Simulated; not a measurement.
The argon ion Ar3+, 15 electrons, occupied as [Ne] 3s2 3p3.

All-electron calculation, non-relativistic Kohn-Sham, SCAN, spin-unpolarised, spherical densities, point nucleus; meta-GGA in the generalised Kohn-Sham scheme. Program: a radial shooting solver on a logarithmic mesh with Libxc functionals.

Energy parts (Ry):
part                       energy
total                 -1048.68410
kinetic                1047.64651
electron-nucleus      -2445.20435
Hartree                 407.88470
exchange-correlation    -59.01096

Orbitals (lengths in bohr, moments of r in powers of bohr; <r^-3> diverges for s and p1/2):
| orbital | occ. | eigenvalue (Ry) | <r^-3> | <1/r> |
|---|---|---|---|---|
| 1s | 2 | -233.1436 | - | 17.54 |
| 2s | 2 | -25.62957 | - | 3.547 |
| 2p | 6 | -20.70819 | 125.7 | 3.454 |
| 3s | 2 | -4.87669 | - | 1.061 |
| 3p | 3 | -3.68821 | 13.68 | 0.9656 |

The highest occupied level is 3p at -50.181 eV. Virial ratio -V/T = 2.00099. The density falls to 0.001 e/bohr^3 at r = 2.97 bohr. The electron density at the nucleus is 3848 e/bohr^3.

Empty levels of this run are not shown, since the potential may be unsettled where no density lies.

The calculation behind this took 0.07 s on one thread (processor not recorded).
